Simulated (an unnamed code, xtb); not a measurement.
**C6H6ClF: 6 structures ranked**

6 gas-phase structures of C6H6ClF, from a drawn sample of its isomers (lower ones may exist). Each was relaxed with GFN2-xTB:

A. `F[C@@H]1C=CCC=C1Cl`, a singlet
B. `F[C@H]1C=C[C@@H](Cl)C=C1`, a singlet
C. `F[C@@H]1C[C@@H]2C(Cl)=C[C@H]12`, a singlet
D. `CC1=C[C@H](Cl)C=C1F`, a singlet
E. `FC1=CCC(Cl)=CC1`, a singlet
F. `F[C@@]1(Cl)[C@H]2[C@H]3C[C@@H]1[C@H]32`, a singlet

Estimate their order in r2SCAN-D4/def2-SVP energy at these geometries, lowest first.

Calculated order at r2SCAN-D4/def2-SVP: E (0.0), A (5.4), D (5.7), B (8.4), C (36.1), F (37.2) kcal/mol. Less than 1 kcal/mol parts A and D, so the order within that pair means little.

Energies above the lowest of each column, in kcal/mol; the last columns are at PBE-D3(BJ)/def2-SVP geometries and were run for some of them only (a dash: not run or not comparable):

```
structure  GFN2-xTB  HF/STO-3G  r2SCAN-D4/def2-SVP  PBE-D3(BJ)/def2-SVP  CCSD(T)/def2-SVP + ΔMP2/def2-TZVPP
        E       0.0        0.0                 0.0                  0.0                                 0.0
        A       6.9        9.0                 5.4                  5.9                                 3.1
        D       5.2        3.7                 5.7                  5.5                                 4.9
        B      11.1       11.1                 8.4                  9.2                                 4.3
        C      21.0       24.6                36.1                    –                                   –
        F      22.3       21.9                37.2                    –                                   –
```

Every level run on E puts it lowest or level with the lowest. CCSD(T)/def2-SVP + ΔMP2/def2-TZVPP orders those it was run on as E (0.0), A (3.1), B (4.3), D (4.9) kcal/mol. Less than 1 kcal/mol parts B and D, so the order within that pair means little. Frequencies (GFN2-xTB) were run for A, B, D, E alone. ΔMP2 is the change of the MP2 energy from the smaller to the larger basis.

Over these structures GFN2-xTB departs from r2SCAN-D4/def2-SVP by 7.1 kcal/mol on average once a common shift is removed. The r2SCAN-D4/def2-SVP energy: about 1.8 s on a shared host (unnamed code).

Hardware used for the timed runs behind this: 4 threads of Arm Neoverse V2. The machines were shared with other jobs. The unnamed code was a development build.
